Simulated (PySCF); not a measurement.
CH5BS. Atoms are numbered in the order given.

```xyz
8

B     -0.6208    -0.4617     0.0000
H     -1.8158    -0.4816     0.0000
C      0.2223    -1.7718     0.0000
H     -0.0464    -2.3802    -0.8713
H     -0.0464    -2.3802     0.8713
H      1.3041    -1.6274     0.0000
S      0.2033     1.1183     0.0000
H     -0.8772     1.9158     0.0000
```

The structure is a stationary point at PBE0-D3(BJ)/def2-TZVP. One conformer was computed; it need not be the lowest.

All values below come from PySCF with r2SCAN/def2-TZVPD.

Mulliken values depend strongly on the basis, most of all with diffuse functions as here. Atomic charges (e):

```tsv
atom	Mulliken	meta-Löwdin	IAO
B1	0.15	-0.04	-0.01
H2	-0.01	0.01	0.01
C3	-0.49	?	-0.59
H4	0.18	0.14	0.17
H5	0.18	0.14	0.17
H6	0.18	0.12	0.15
S7	-0.38	?	-0.02
H8	0.19	?	0.11
```

Task: Fill in the missing entries. (The exact figures need the calculation; the answer reports its results.)

Result: 
- C3, meta-Löwdin: -0.46
- S7, meta-Löwdin: -0.02
- H8, meta-Löwdin: 0.11
